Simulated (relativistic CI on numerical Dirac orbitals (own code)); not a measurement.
Hyperfine structure of Pa27+, mass number 231

Method of calculation: Dirac-Coulomb-Breit CI, KLI orbitals optimised for each configuration, model QED, unscaled Slater integrals (own radial code, finite nucleus).

Configurations in the expansion (outside the closed core [Kr] 4d10): 4f14 5s2 5p2, 4f14 5s 5p3, 4f14 5s2 5p 5d, 4f14 5p4, 4f14 5s2 5d2, 4f14 5s 5p2 5d, 4f14 5s2 5p 5f, 4f12 5s2 5p4, 4f14 5p2 5d2, 4f13 5s2 5p3, 4f14 5s 5p2 5f, 4f14 5s2 5p 5g, 4f14 5s2 5f2, 4f13 5s 5p4, 4f14 5p3 5d, 4f14 5s 5p 5d2. Levels of other configurations are missing.

Nuclear spin I = 3/2, μ = 1.99 μN, Q = -1.72 b (tables of Stone and Pyykkö). The electronic factors are computed for point nuclear moments, without core polarisation or the Bohr-Weisskopf and QED corrections.

```tsv
Level	E (cm⁻¹)	A (GHz)	B (GHz)
4f14 5s2 5p2 3P_1	489445	-84.86	-55.4
4f14 5s2 5p2 1D_2	510945	165.3	-96.5
4f14 5s2 5p2 3P_2	1017332	41.43	-14.1
4f14 5s2 5p 5d 3F°_2	1305073	146.3	-20.4
4f14 5s2 5p 5d 3D°_1	1394966	-130.2	-6
4f14 5s 5p3 3D°_3	1532148	339.7	-22.1
```

Levels with J = 0, under 50 % of one LS term, or S terms without an open s electron are left out. Small factors come from cancelling terms and can be off by tens of per cent or more.

At this charge energies of transitions that change n are usually good to better than 1 %, and those within a shell (Δn = 0) to a few per cent.

Task: Give the hyperfine levels of 4f14 5s2 5p2 3P_1 relative to its centre of gravity.

Result: With K = F(F + 1) − I(I + 1) − J(J + 1), E = AK/2 + B[¾K(K + 1) − I(I + 1)J(J + 1)]/[2I(2I − 1)J(2J − 1)]: F = 1/2: 142.9, F = 3/2: 140.2, F = 5/2: -141.1 GHz.

LS names give the leading component of a level, which can be under half, so a name can repeat, a term be missing and a line seem to break the LS rules.

Cost: the run behind this took 1.6 s of wall time on one thread (processor not recorded).
